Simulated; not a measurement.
Born–Oppenheimer molecular dynamics of C$_{2}$H$_{6}$AlFO (11 atoms, charge 0, multiplicity 1). It starts from a rough guess of a transition structure, not a stationary point.

Method: UKS B3LYP-D4/6-31G.

| Item | Value |
| --- | --- |
| ensemble | NVE (velocity Verlet) |
| time step | 0.5 fs |
| steps asked | 150 |
| starting velocities drawn for | 100 K |
| seed | 918376 |

Frames 0.5 fs apart, positions in Å.

Velocities at 35.0 fs (Å/ps):

```
Al -12.27 3.74 -4.98
F 13.38 -12.21 12.92
O 25.00 -4.48 12.08
C -5.49 12.45 -14.43
H -7.81 26.39 -21.26
C -7.09 -1.45 -0.61
H -71.83 23.23 -45.57
H -69.16 20.14 -34.46
H -7.58 7.97 -19.45
H -7.24 -4.79 -0.43
H -7.00 -3.15 -1.70
```

```xyz
11
Properties=species:S:1:pos:R:3 time_fs=35.0 energy_less_start_eV=-2.407 T=2167
Al -0.234 -0.236 0.103
F 1.255 -0.722 0.723
O 0.115 1.077 -0.961
C 1.291 1.817 -1.445
H 2.504 1.712 -1.021
C -1.715 -1.354 0.833
H 1.091 2.925 -1.342
H 1.378 1.646 -2.571
H -2.554 -1.321 0.176
H -2.059 -0.917 1.813
H -1.446 -2.394 1.018
11
Properties=species:S:1:pos:R:3 time_fs=35.5 energy_less_start_eV=-2.430 T=2188
Al -0.240 -0.234 0.101
F 1.262 -0.728 0.729
O 0.128 1.075 -0.955
C 1.288 1.823 -1.452
H 2.495 1.725 -1.032
C -1.719 -1.354 0.832
H 1.055 2.935 -1.365
H 1.344 1.656 -2.587
H -2.559 -1.317 0.166
H -2.062 -0.920 1.812
H -1.449 -2.396 1.016
11
Properties=species:S:1:pos:R:3 time_fs=36.0 energy_less_start_eV=-2.474 T=2225
Al -0.246 -0.232 0.099
F 1.268 -0.735 0.736
O 0.140 1.072 -0.949
C 1.286 1.830 -1.459
H 2.478 1.736 -1.045
C -1.722 -1.355 0.832
H 1.020 2.942 -1.387
H 1.309 1.666 -2.599
H -2.566 -1.313 0.154
H -2.064 -0.924 1.809
H -1.451 -2.397 1.015
11
Properties=species:S:1:pos:R:3 time_fs=36.5 energy_less_start_eV=-2.535 T=2277
Al -0.252 -0.230 0.096
F 1.275 -0.741 0.742
O 0.153 1.070 -0.943
C 1.284 1.837 -1.467
H 2.453 1.746 -1.059
C -1.726 -1.355 0.832
H 0.985 2.946 -1.408
H 1.275 1.675 -2.607
H -2.574 -1.310 0.142
H -2.066 -0.928 1.805
H -1.452 -2.398 1.013
11
Properties=species:S:1:pos:R:3 time_fs=37.0 energy_less_start_eV=-2.603 T=2335
Al -0.258 -0.229 0.094
F 1.282 -0.747 0.749
O 0.166 1.069 -0.937
C 1.282 1.844 -1.475
H 2.420 1.755 -1.074
C -1.730 -1.355 0.832
H 0.952 2.947 -1.428
H 1.242 1.684 -2.612
H -2.582 -1.308 0.131
H -2.067 -0.932 1.799
H -1.453 -2.399 1.011
11
Properties=species:S:1:pos:R:3 time_fs=37.5 energy_less_start_eV=-2.664 T=2386
Al -0.264 -0.227 0.092
F 1.289 -0.753 0.756
O 0.179 1.067 -0.931
C 1.280 1.851 -1.484
H 2.379 1.764 -1.090
C -1.733 -1.354 0.832
H 0.920 2.944 -1.447
H 1.210 1.693 -2.613
H -2.591 -1.306 0.120
H -2.068 -0.937 1.793
H -1.453 -2.400 1.008
11
Properties=species:S:1:pos:R:3 time_fs=38.0 energy_less_start_eV=-2.696 T=2411
Al -0.269 -0.226 0.090
F 1.296 -0.759 0.762
O 0.192 1.065 -0.926
C 1.278 1.859 -1.492
H 2.334 1.771 -1.107
C -1.737 -1.354 0.832
H 0.891 2.939 -1.465
H 1.181 1.700 -2.611
H -2.598 -1.304 0.110
H -2.069 -0.941 1.787
H -1.453 -2.400 1.005
11
Properties=species:S:1:pos:R:3 time_fs=38.5 energy_less_start_eV=-2.670 T=2388
Al -0.275 -0.224 0.088
F 1.302 -0.766 0.769
O 0.205 1.063 -0.920
C 1.276 1.867 -1.501
H 2.285 1.778 -1.124
C -1.742 -1.353 0.831
H 0.864 2.930 -1.481
H 1.153 1.707 -2.607
H -2.604 -1.303 0.102
H -2.070 -0.946 1.780
H -1.452 -2.399 1.001
11
Properties=species:S:1:pos:R:3 time_fs=39.0 energy_less_start_eV=-2.568 T=2300
Al -0.280 -0.223 0.086
F 1.308 -0.772 0.775
O 0.219 1.062 -0.914
C 1.272 1.876 -1.511
H 2.236 1.784 -1.141
C -1.746 -1.353 0.830
H 0.839 2.920 -1.496
H 1.128 1.713 -2.601
H -2.610 -1.303 0.097
H -2.071 -0.950 1.775
H -1.451 -2.398 0.996
11
Properties=species:S:1:pos:R:3 time_fs=39.5 energy_less_start_eV=-2.396 T=2154
Al -0.284 -0.222 0.084
F 1.315 -0.778 0.782
O 0.232 1.060 -0.908
C 1.268 1.884 -1.521
H 2.192 1.788 -1.155
C -1.750 -1.352 0.829
H 0.816 2.909 -1.509
H 1.105 1.717 -2.595
H -2.613 -1.304 0.093
H -2.073 -0.953 1.771
H -1.449 -2.396 0.991
11
Properties=species:S:1:pos:R:3 time_fs=40.0 energy_less_start_eV=-2.205 T=1995
Al -0.289 -0.221 0.082
F 1.320 -0.784 0.788
O 0.245 1.058 -0.902
C 1.263 1.893 -1.531
H 2.156 1.792 -1.166
C -1.755 -1.351 0.827
H 0.796 2.897 -1.519
H 1.085 1.720 -2.588
H -2.615 -1.305 0.091
H -2.076 -0.955 1.768
H -1.446 -2.394 0.985
11
Properties=species:S:1:pos:R:3 time_fs=40.5 energy_less_start_eV=-2.075 T=1886
Al -0.293 -0.220 0.081
F 1.326 -0.790 0.794
O 0.258 1.057 -0.896
C 1.255 1.902 -1.542
H 2.134 1.794 -1.172
C -1.760 -1.350 0.825
H 0.779 2.885 -1.528
H 1.068 1.722 -2.583
H -2.615 -1.307 0.092
H -2.079 -0.956 1.768
H -1.444 -2.390 0.978
```

Of the whole run (75 fs, mean temperature of the second half 1878 K): The conserved energy stayed within 1.3 meV per atom of its start (net change -0.39 meV per atom), so the integration is sound. The system heated up, since it started high on the potential surface and ran downhill. A run of 0.075 ps of so small a system gives no equilibrium averages. The orbitals stay closed-shell, which can raise the energy where a bond breaks towards radicals; this wasn't checked here. Limits of this set-up: no polarisation functions.

Time of the run: 9.1 min on 1 CPU thread of a shared host.
